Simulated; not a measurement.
Values are calculated unless marked as measured or tabulated.
Polarisability of the francium ion Fr+, [Rn], at imaginary frequency. Level of theory: scalar-relativistic Kohn-Sham, LDA (Slater exchange, VWN5 correlation), spin-polarised, spherical densities, finite nucleus; Fermi nuclear charge, rms radius 5.6951 fm (a radial shooting solver on a logarithmic mesh with Libxc functionals). Response by self-consistent Sternheimer equations with the Hartree and adiabatic LDA kernel, the relativistic mass of each level held fixed and spin-orbit coupling left out.

w (hartree),alpha1(iw) (bohr^3),alpha2(iw) (bohr^5)
0.00266,20.49,126.0
0.0143,20.48,125.9
0.0360,20.42,125.6
0.0697,20.22,124.7
0.118,19.72,122.4
0.186,18.71,117.5
0.280,16.91,108.4
0.413,14.21,93.75
0.605,10.85,73.81
0.892,7.437,51.44
1.35,4.593,31.08
2.12,2.568,15.96
3.59,1.251,6.731
6.94,0.4658,2.123
17.5,0.1077,0.3783

Static values: alpha1 = 20.49 bohr^3 (3.037 angstrom^3; uncoupled 34.83), alpha2 = 126.0 bohr^5, alpha3 = 1597 bohr^7. C6 = 211.8, C8 = 6816, triple-dipole C9 = 3090 atomic units. One-pole (London) frequency 4 C6 / (3 alpha1^2) = 0.672 hartree, against 0.647 for minus the highest occupied eigenvalue.

The calculation behind this took 2.1 s (wall time) on one thread (processor not recorded).
